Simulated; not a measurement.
Input file for C2H6Cl2O3Si2, SMILES `O[SiH](Cl)/C=C\[Si](O)(O)Cl`:

```yaml
crystal:
  periodic: [false, false, false]
  atoms:
    - {symbol: O, position_ang: [0.639087, -1.638689, -0.967857]}
    - {symbol: Si, position_ang: [1.838320, -0.962254, -0.071250]}
    - {symbol: Cl, position_ang: [3.482484, -0.580712, -1.239600]}
    - {symbol: C, position_ang: [1.333000, 0.649663, 0.692498]}
    - {symbol: C, position_ang: [0.107887, 1.185413, 0.707752]}
    - {symbol: Si, position_ang: [-1.469319, 0.501312, 0.010650]}
    - {symbol: O, position_ang: [-1.822470, -1.040594, 0.379124]}
    - {symbol: O, position_ang: [-2.639689, 1.465935, 0.586762]}
    - {symbol: Cl, position_ang: [-1.391330, 0.666536, -2.063581]}
    - {symbol: H, position_ang: [0.355218, -1.162525, -1.757272]}
    - {symbol: H, position_ang: [2.212833, -1.979544, 0.930139]}
    - {symbol: H, position_ang: [2.139176, 1.208880, 1.170478]}
    - {symbol: H, position_ang: [-0.017916, 2.153424, 1.195749]}
    - {symbol: H, position_ang: [-1.215088, -1.692745, 0.009383]}
    - {symbol: H, position_ang: [-3.552195, 1.225899, 0.417026]}
basis:
  gaussian: {orbitals: def2-SVP}
correlation: {method: ccsd_t}
```

```sh
$ dft run in.yaml --threads 3 --pin off --events-out ev --progress --plain --backend cuda
```

The program prints (abridged):

```
Functional definition: HF
1639 factors; integrals over basis functions are off by at most 1.1e-3 eV
mean field evaluation 1: about -48980.6551 eV, gradient 5.4e1 eV
mean field evaluation 2: about -48980.6624 eV, gradient 5.4e1 eV
mean field evaluation 4: about -48986.7149 eV, gradient 4.2e0 eV
mean field evaluation 8: about -48986.7712 eV, gradient 1.5e-4 eV
mean field -48986.77117026 eV, -1800.2306360811 hartree, gradient 1.7e-6 eV, S^2 0.000000; 0 other end points of the search recorded, 0 dependent functions left out; unrestricted orbitals would lower it
25 core orbitals not correlated: weight in the atoms' cores, before any rotation towards them, 1.000 or more for the frozen orbitals, at most 0.000 for the correlated occupied ones
reference -48986.77117026 eV, -1800.2306360811 hartree; 27, 27 occupied and 120, 120 virtual orbitals, 1639 factors
second order -34.38979043 eV of doubles, -0.00000000 eV of singles
cycle   1  -35.24475576 eV  change   -8.5e-1 eV  update   1.3e-1
cycle   2  -36.01420090 eV  change   -7.7e-1 eV  update   3.7e-2
cycle   3  -36.20353660 eV  change   -1.9e-1 eV  update   1.8e-2
cycle   4  -36.19728169 eV  change    6.3e-3 eV  update   4.2e-3
cycle   5  -36.19608690 eV  change    1.2e-3 eV  update   1.8e-3
cycle   6  -36.19673505 eV  change   -6.5e-4 eV  update   5.1e-4
cycle   7  -36.19661092 eV  change    1.2e-4 eV  update   1.9e-4
cycle   8  -36.19655976 eV  change    5.1e-5 eV  update   5.3e-5
perturbative correction -0.96265478 eV, -0.0353769108 hartree
Total energy: -49023.93038481 eV, -1801.5962120282 hartree
```

Run time 13 s (3 threads of an AMD EPYC 7R13 on a shared host and a share of an NVIDIA H100 80 GB); peak host memory 0.81 GiB.

MP2 recovers 92.5 % of the CCSD(T) correlation energy and the triples give 2.6 %; T1 = 0.0112.
